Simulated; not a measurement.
Computed with an electronic-structure code on PBE0-D4/def2-TZVP structures; ΔE is electronic, products minus reactants. CCSD(T)/CBS adds triple-zeta CCSD(T) − MP2 to the extrapolated MP2 energy (def2 sets, frozen cores). This one scheme is used for every species. DFT in def2-TZVPP. One conformer a species, not always the lowest.

Consider the ligand exchange at the Si–C bond: `F[SiH]([SiH3])[CH2][AlH2]` + PH₃ → `F[SiH]([SiH3])P` + `[CH3][AlH2]`.

```
          level  ΔE (kJ/mol)
        PBE0-D4          4.7
         B2PLYP         -1.5
  HF/def2-TZVPP        -11.1
CCSD/def2-TZVPP          5.2
  HF/def2-QZVPP        -11.1
   HF/CBS(def2)        -11.2
  MP2/CBS(def2)          5.0
 CCSD/CBS(def2)          2.8
```

(1) What does CCSD(T)/CBS give? (Best estimate.)

Largest T1 diagnostic among the species: 0.014.

Answers

(1) The calculation gave: +5.1 kJ/mol. The listed levels differ from it by -0.4, -6.6, -16.2, 0.1, -16.2, -16.3, -0.1, -2.3 kJ/mol.

The D4 term adds +7.0 kJ/mol with B3LYP and +3.8 kJ/mol with PBE0; it sums over pairs of atoms, weighted by their polarisabilities, and B3LYP, whose exchange is more repulsive, gets the larger term. In def2-TZVPP, CCSD(T) changes the Hartree–Fock value by +18.6 kJ/mol (the triples alone add +2.3 kJ/mol) and MP2 changes it by +18.6 kJ/mol.

B3LYP here is the variant with VWN-RPA as its local correlation; programs differ in this.

CCSD(T)/CBS has its own doubt, a few kJ/mol and more with outer-core shells, so smaller differences from it don't rank the levels.

Wall-clock times of runs on species here (4 to 13 atoms): PBE0-D4/def2-TZVPP single point (4 runs), 0.65 to 6 s each on 2 to 4 threads; CCSD(T)/def2-QZVPP single point (2 runs), 10 s to 6.2 min each on 2 threads. They ran on Arm Neoverse V1 or Arm Neoverse V2 (where recorded). Some hosts were shared, so the times are rough. The program was a development build.
